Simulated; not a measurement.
All-electron atom: the neon ion Ne4+ in 2s2 2p2 3s2 (not the ground configuration). Calculated with a radial shooting solver on a logarithmic mesh with Libxc functionals: Dirac Kohn-Sham, PBE, spin-unpolarised, spherical densities, finite nucleus; open shells fill j = l - 1/2 first; Fermi nuclear charge, rms radius 3.0055 fm.

Spin-orbit splittings of the eigenvalues, e(l+1/2) - e(l-1/2), with zeta = 2 splitting/(2l+1) and mean radii in bohr:

shell	occ.	splitting (eV)	zeta (eV)	<r> j=l-1/2	<r> j=l+1/2
2p	2	0.3437	0.2291	0.5648	0.5659
3p	0	0.05642	0.03761	1.766	1.768
3d	0	0.01039	0.004156	1.690	1.690

Run time: the run behind this needed 0.06 s (wall time) on one thread (processor not recorded).
